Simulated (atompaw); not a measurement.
## How hard is this Tm (Z = 69) PAW (atompaw) potential?

```json
{
  "Element": "Tm (Z = 69)",
  "Generator": "atompaw 4.2.0.5",
  "Type": "PAW",
  "Functional": "PBE",
  "Relativity": "scalar-relativistic",
  "Frozen core": "[Kr] 4d10 4f12",
  "Valence charge": "11",
  "Reference configuration": "5s2 5p6 5d1 6s1.5 6p0.5",
  "Partial waves": "5s (bound): rc 1.30 bohr; 6s (bound): rc 1.70 bohr; 5p (bound): rc 1.85 bohr; 6p (bound): rc 2.10 bohr; 5d (bound): rc 2.90 bohr; 5d channel at 4.15 Ry: rc 2.90 bohr",
  "Local potential": "troulliermartins scheme with l = 3 at 0.5 Ry, radius 2.35 bohr",
  "Core correction": "smooth core density matched at 2.65 bohr",
  "Augmentation charge": "sinc compensation charge, radius 1.64 bohr; PAW radius 2.90 bohr; waves and projectors: custom polynom2 7 10 vanderbiltortho"
}
```

The pseudo-atom Hamiltonian at the reference potential is diagonalised in spherical Bessel functions j_l(qr) that vanish at 20 bohr, with q² up to the cutoff. All-electron valence levels (Ry): 5s -4.2915, 6s -0.3614, 5p -2.2865, 6p -0.1223, 5d -0.1858.

Task: How do the lowest levels (Ry) of each channel move with the cutoff, and are there ghosts?

Result:

```
cutoff (Ry)     s #1     s #2     s #3     s #4     p #1     p #2     d #1    f #1  Σ f·Δε (mRy)
          8  -4.2572  -0.3523  -0.0183   0.0964  -1.9929  -0.1060  -0.1628  0.0834        1875.2
         12  -4.2897  -0.3610  -0.0196   0.0948  -2.2359  -0.1197  -0.1822  0.0833         312.7
         15  -4.2907  -0.3614  -0.0197   0.0946  -2.2784  -0.1219  -0.1835  0.0833          52.4
         21  -4.2909  -0.3617  -0.0877  -0.0189  -2.2862  -0.1222  -0.1846  0.0833           4.3
         25  -4.2910  -1.7624  -0.3614  -0.0197  -2.2865  -0.1222  -0.1852  0.0833           1.8
         35  -4.6247  -4.2912  -0.3614  -0.0197  -2.2865  -0.1222  -0.1855  0.0833           1.2
         40  -5.1278  -4.2912  -0.3614  -0.0197  -2.2865  -0.1222  -0.1856  0.0833           0.9
         50  -5.4153  -4.2914  -0.3614  -0.0197  -2.2865  -0.1222  -0.1857  0.0833           0.5
        400  -5.4688  -4.2915  -0.3614  -0.0197  -2.2865  -0.1222  -0.1858  0.0833           0.0
```

Result: ghost state, extra bound levels that the all-electron valence spectrum of the same l lacks: s at -74.4 eV (a true bound ghost makes a file unfit for plane-wave use); 10 mRy is reached at 21 Ry and 1 mRy at 40 Ry.

The atompaw run behind this needed 30 s of wall time on one thread (processor not recorded).
